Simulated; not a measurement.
System: CH4N2S, charge 0, singlet. CH4N2S (SMILES NC(N)=S).
B3LYP-D3(BJ)/def2-TZVP minimum from the program:
```xyz
8

N      0.8123    -1.2440    -0.4493
C     -0.0741    -0.3028    -0.0243
N     -1.3085    -0.7840     0.2868
S      0.3198     1.3070     0.1047
H      0.6740    -2.2135    -0.2113
H      1.7626    -0.9334    -0.5542
H     -1.6220    -1.6607    -0.0991
H     -2.0134    -0.0916     0.4721
```
Charge 0, spin multiplicity 1.

Total energies in hartree. Open shells are spin-unrestricted; no spin-orbit coupling. Cores are frozen in correlated methods. No relativity. Where a partner has so few electrons that a lower coupled-cluster level is exact, that level stands in.

```csv
species,HF/cc-pV(T+d)Z,CCSD(T)/cc-pV(T+d)Z,HF/cc-pV(Q+d)Z,CCSD(T)/cc-pV(Q+d)Z,CCSD(T)/cc-pV(D+d)Z,CCSDT(Q)/cc-pV(D+d)Z
1: CH4N2S (SMILES NC(N)=S),-546.71733,-547.52953,-546.73226,-547.59597,-547.30898,-547.31152
2: N (quartet),-54.40069,-54.51471,-54.40372,-54.52482,-54.47850,-54.47866
3: C (triplet),-37.69157,-37.78076,-37.69331,-37.78654,-37.76038,-37.76071
4: S (triplet),-397.50938,-397.65444,-397.51264,-397.66785,-397.60412,-397.60456
5: H (doublet),-0.49981,-0.49981,-0.49995,-0.49995,-0.49928,-0.49928
```

Problem. Work out the enthalpy of formation at 298 K (by atomisation, with harmonic B3LYP-D3(BJ) thermal terms and the atoms' measured values of the G2/97 table; no spin-orbit terms) in kcal/mol: take Hartree-Fock from cc-pV(Q+d)Z, extrapolate the CCSD(T) correlation energy as X^-3 (X = 3, 4), and add CCSDT(Q) - CCSD(T) in cc-pV(D+d)Z. The further terms named in the bracket sum to +1.11827 hartree. 1 hartree = 627.51 kcal/mol.

Solution. 
Species 1: correlation (64·(-0.86371) - 27·(-0.81220))/37 = -0.90130; step -0.00254; E1 = -546.73226 + (-0.90130) + (-0.00254) = -547.63610
Species 2: correlation (64·(-0.12110) - 27·(-0.11402))/37 = -0.12627; step -0.00016; E2 = -54.40372 + (-0.12627) + (-0.00016) = -54.53015
Species 3: correlation (64·(-0.09323) - 27·(-0.08919))/37 = -0.09618; step -0.00033; E3 = -37.69331 + (-0.09618) + (-0.00033) = -37.78982
Species 4: correlation (64·(-0.15521) - 27·(-0.14506))/37 = -0.16262; step -0.00044; E4 = -397.51264 + (-0.16262) + (-0.00044) = -397.67570
Species 5: correlation (64·(0.00000) - 27·(0.00000))/37 = 0.00000; step +0.00000; E5 = -0.49995 + (0.00000) + (+0.00000) = -0.49995
+1·E1 -2·E2 -1·E3 -1·E4 -4·E5 +1.11827 = 0.00779 hartree = 4.9 kcal/mol. Measured: 5.5 kcal/mol, 22.9 kJ/mol (CRC Handbook, as tabulated in the package chemicals); atomic spin-orbit terms, which the calculations lack, would raise the computed values. The composite differs from it by -0.6 kcal/mol; core, relativistic and spin-orbit terms are not in it.
